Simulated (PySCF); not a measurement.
Lowest singlet excitation (eV) of eight compounds of closed-shell metals: TDA-PBE beside TDA-B3LYP, computed with PySCF for isolated molecules in the bases named; differences from unrounded values. The eight are the first of their class met in an unordered collection, after screening for sound electronic states; none was chosen by its value. Each molecule has one DFT geometry for both levels.

```
molecule                                                                                                                                     basis  TDA-B3LYP  TDA-PBE  difference
---------------------------------------------------------------------------------------------------------------------------------------  ---------  ---------  -------  ----------
Ga(H)2(OH)(MeCN) (C2H6GaNO), SMILES CC#N.[OH][GaH2] (of its parts, which are bonded in the computed structure), neutral, multiplicity 1  def2-SVPD       5.42     4.26       -1.17
Al(Cl)(Me)(SiH3) (CH6AlClSi), SMILES [CH3][Al]([SiH3])[Cl]                                                                               def2-SVPD       4.62     4.33       -0.29
Ga(H)(F)(Et) (C2H6FGa), SMILES [CH2](C)[GaH][F]                                                                                          def2-SVPD       5.19     4.87       -0.32
Be(Me)(Et) (C3H8Be), SMILES [CH3][Be][CH2]C                                                                                              def2-SVPD       6.14        …           …
Al(H)(Et)(vinyl) (C4H9Al), SMILES C=[CH][AlH][CH2]C                                                                                      def2-SVPD       4.47     3.91       -0.56
BrH3SiZn, SMILES [Zn]([Br])[SiH3]                                                                                                        def2-SVPD       5.63        …           …
Ga(F)(vinyl)(OH) (C2H4FGaO), SMILES C=[CH][Ga]([OH])[F]                                                                                  def2-SVPD       5.93        …           …
Ga(Cl)(vinyl)(NH2) (C2H5ClGaN), SMILES [NH2][Ga]([CH]=C)[Cl]                                                                             def2-SVPD       5.26     4.41       -0.85
```

**Question.** Some entries are withheld; supply them. (Estimate from the structure and the level; the computed values follow.)

**Answer.** 
- Ga(F)(vinyl)(OH) (C2H4FGaO), SMILES C=[CH][Ga]([OH])[F], TDA-PBE: 5.27
- Ga(F)(vinyl)(OH) (C2H4FGaO), SMILES C=[CH][Ga]([OH])[F], difference: -0.67
- Be(Me)(Et) (C3H8Be), SMILES [CH3][Be][CH2]C, TDA-PBE: 5.73
- Be(Me)(Et) (C3H8Be), SMILES [CH3][Be][CH2]C, difference: -0.41
- BrH3SiZn, SMILES [Zn]([Br])[SiH3], TDA-PBE: 5.16
- BrH3SiZn, SMILES [Zn]([Br])[SiH3], difference: -0.47

TDA-PBE lies below TDA-B3LYP in 8 and above it in 0 of the eight; the mean signed difference is -0.59 and the largest -1.17 eV.
